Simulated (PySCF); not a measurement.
**Computed structure and properties of Tl(CH3)3**

System: Tl(CH3)3 (singlet); start: displaced along the imaginary mode (C1). Method: PySCF 2.14.0, RKS PBE, Tl def2-SVP with ECP60, C def2-SVP, H def2-SVP; non-relativistic Hamiltonian with scalar-relativistic core potentials where named; density fitting; no spin-orbit coupling.

Input of the relaxation:

```python
mol = gto.M(atom='''
Tl    -0.00239    -0.00068    -0.00178
C     -1.10819    -0.00867     1.97049
H     -2.20131    -0.00035     1.80676
H     -0.81917    -0.91517     2.53801
H     -0.80776     0.88419     2.55346
C     -1.12499     0.01451    -1.96269
H     -2.21723     0.01605    -1.78942
H     -0.83225     0.91691    -2.53483
H     -0.83622    -0.88249    -2.54521
C      2.25944     0.00101     0.01272
H      2.66057    -0.22915    -1.01775
H      2.60268     1.03272     0.34233
H      2.62371    -0.76658     0.76510''',
    basis={'Tl': 'def2-SVP', 'C': 'def2-SVP', 'H': 'def2-SVP'},
    ecp={'Tl': 'def2-SVP'},
    charge=0, spin=0)
mf = dft.RKS(mol, xc='PBE')
mf.grids.atom_grid = (50, 194)
mf = mf.density_fit()  # fitting sets: Tl def2-universal-JKFIT, C def2-universal-JKFIT, H def2-universal-JKFIT
mf.conv_tol = 1e-08; mf.max_cycle = 55
mf.kernel(dm0)  # dm0: converged density of the start geometry
# quasi-Newton relaxation in Cartesian coordinates to a largest gradient under 0.00045 Eh/bohr, steps kept in the point group
```

Run from Python with OMP_NUM_THREADS=2; the lines above give its settings. Where DIIS fails, smearing, a level shift and second-order steps follow.
It took 24 s on 2 threads of Intel(R) Xeon(R) 6975P-C (Granite Rapids) (shared host), from the converged density of the start.

Course of the relaxation:

| step | energy above end (eV) | largest force component within the symmetry (eV/Å) |
| --- | --- | --- |
| 0 | 0.0336 | 0.773 |
| 1 | 0.0004 | 0.037 |
| 2 | 0.0000 | 0.018 |
| 3 | 0.0000 | 0.009 |

Relaxed geometry (C1):

```xyz
13

Tl   -0.0036   -0.0015   -0.0006
C    -1.1089   -0.0087    1.9720
H    -2.2023    0.0003    1.8080
H    -0.8205   -0.9153    2.5394
H    -0.8078    0.8841    2.5545
C    -1.1239    0.0142   -1.9631
H    -2.2160    0.0167   -1.7906
H    -0.8302    0.9164   -2.5349
H    -0.8358   -0.8831   -2.5452
C     2.2594    0.0018    0.0139
H     2.6589   -0.2218   -0.9929
H     2.6029    1.0060    0.3333
H     2.6246   -0.7468    0.7434
```

| contact | Å |
| --- | --- |
| Tl1–C2 (CH3) | 2.261 |
| Tl1–C6 (CH3) | 2.260 |
| Tl1–C10 (CH3) | 2.263 |

On the finer grid (75, 302):

```json
{
 "HOMO": "-5.57 eV",
 "LUMO": "-1.53 eV",
 "Dipole about the centre of mass": "0.03 D",
 "Set of Mulliken populations of Tl1 outside the core potential": "s 3.38, p 7.15, d 10.08",
 "D3(BJ) dispersion energy (not in the energies)": "-0.212 eV"
}
```

```tsv
atom	Mulliken (e)	Löwdin (e)	spin (e)
Tl1	0.38	0.40	0.00
C2	-0.30	-0.25	0.00
H3	0.06	0.04	0.00
H4	0.06	0.04	0.00
H5	0.06	0.04	0.00
C6	-0.30	-0.25	0.00
H7	0.06	0.04	0.00
H8	0.06	0.04	0.00
H9	0.06	0.04	0.00
C10	-0.30	-0.25	0.00
H11	0.06	0.04	0.00
H12	0.06	0.04	0.00
H13	0.06	0.04	0.00
```

No frequency check is given for this geometry.

Taking off one CH3 (charge -1, singlet; the rest: singlet) in vacuum, both parts rigid, costs 10.02 eV; the small basis without counterpoise inflates it. Most of it is the attraction of opposite charges; other ways to part are cheaper, and one spin state was tried for the rest.

Rigid scan of CH3 along the line from its metal:

(distance to C2 (Å), energy (eV)): (1.96, 0.654), (2.06, 0.249), (2.16, 0.053), (2.26, 0.000), (2.36, 0.042), (2.46, 0.146), (2.66, 0.458), (2.96, 1.007), (3.36, 1.679), (3.86, 2.310)

One start shape was tried, so this needn't be the lowest isomer.
